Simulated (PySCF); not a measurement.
Positional isomers: butadiene methoxy. Gas-phase values, no solvent. One relaxed conformer stands for each flexible species; it need not be the lowest. Strings in code marks are SMILES.

All values below come from PySCF 2.14.0 with PBE-D3(BJ)/def2-TZVP // B3LYP-D3(BJ)/def2-TZVP. Excitations are Tamm–Dancoff values on a coarser integration grid. The basis has no diffuse functions, so Rydberg states are missing or too high.

```tsv
species	brightest of the four lowest singlets (TDA) (eV)	HOMO (eV)
`C=CC(=C)OC` (C–C–C–O torsion 0°, C–C–O–C torsion 0°)	6.40	-5.41
`C(=C\OC)/C=C` (C–C–C–C torsion -180°, C–C–O–C torsion 0°)	5.65	-5.03
`C=C/C=C\OC` (C–C–C–C torsion -180°, C–C–O–C torsion 180°)	5.22	-4.92
```
